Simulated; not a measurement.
Computed with an electronic-structure code on PBE0-D4/def2-TZVP structures; ΔE is electronic, products minus reactants. CCSD(T)/CBS is the MP2 limit (def2-TZVPP, def2-QZVPP) plus CCSD(T) − MP2 in def2-TZVPP, frozen cores. Each species was taken in one conformer, which may not be the lowest.

`C#[C][AlH][CH2]C` + `C[SiH2]C#N` → `C[CH2][AlH][CH3]` + `C#C[SiH2]C#N`  (redistribution)

| level | ΔE (eV) |
| --- | --- |
| MP2/def2-TZVPP | 0.43 |
| MP2/def2-QZVPP | 0.42 |

What does CCSD(T)/CBS give? (Estimate.)

Computed: +0.43 eV. The listed levels differ from it by 0.00, -0.01 eV.

Largest T1 diagnostic among the species: 0.014.

In def2-TZVPP, CCSD(T) changes the Hartree–Fock value by −0.05 eV (the triples alone add −0.00 eV) and MP2 changes it by −0.07 eV.

CCSD(T)/CBS has its own doubt, a few kJ/mol and more with outer-core shells, so smaller differences from it don't rank the levels.

Wall times of runs on species here: PBE0-D4/def2-TZVP vibrational analysis (3 runs), 89 s to 2.3 min each. They ran on 2 to 4 threads of various AMD EPYC, Arm Neoverse and Intel Xeon processors. Shared hosts; development build.
